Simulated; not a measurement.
`OBC[SiH3]` + `C#C[SeH]` → `C#C[Se][SiH3]` + `CBO`  (ligand exchange at the Si–C bond)

Isolated molecules relaxed with PBE0-D4/def2-TZVP; ΔE leaves out vibrations. CBS: MP2 limit from def2 TZ/QZ plus the TZ coupled-cluster correction, frozen cores. Functionals use def2-TZVPP. HSE06 is defined as in plane-wave codes. For Se outer-core shells are correlated without core-valence functions, which leaves a few kJ/mol of doubt a bond. Scalar relativity is left out up to krypton. Each species was taken in one conformer, which may not be the lowest.

```tsv
level	ΔE (kJ/mol)	difference from CCSD(T)/CBS
BLYP-D4	-57.4	0.9
PBE0-D4	-58.3	0.0
HSE06-D4	-58.6	-0.3
B2PLYP	-57.6	0.7
CAM-B3LYP	-53.8	4.5
RPA@PBE/def2-TZVPP	-50.5	7.8
MP2/def2-TZVPP	-58.8	-0.5
SCS-MP2/def2-QZVPP	-59.2	-0.9
HF/CBS(def2)	-58.8	-0.5
CCSD/CBS(def2)	-58.1	0.2
CCSD(T)/CBS	-58.3	0
```

Largest T1 diagnostic among the species: 0.012.

At CCSD(T), def2-SVP lies +9.1 kJ/mol from the extrapolated value and def2-TZVPP +4.4 kJ/mol. Leaving LDA and LC-ωPBE aside and taking each functional with its dispersion term where it has one, the values, not all of them listed here, spread over 6.5 kJ/mol, from BHLYP-D4 to B97M-V. LDA lies +5.3 kJ/mol from PBE without D4.

CCSD(T)/CBS has its own doubt, a few kJ/mol and more with outer-core shells, so smaller differences from it don't rank the levels.

Wall-clock times of runs on species here (5 to 11 atoms): HSE06-D4/def2-TZVPP single point, 1.4 s; PBE0-D4/def2-TZVP vibrational analysis (4 runs), 39 s to 3.4 min each. They ran on 2 threads of various AMD EPYC, Arm Neoverse and Intel Xeon processors (where recorded). Some hosts were shared, so the times are rough. The program was a development build.
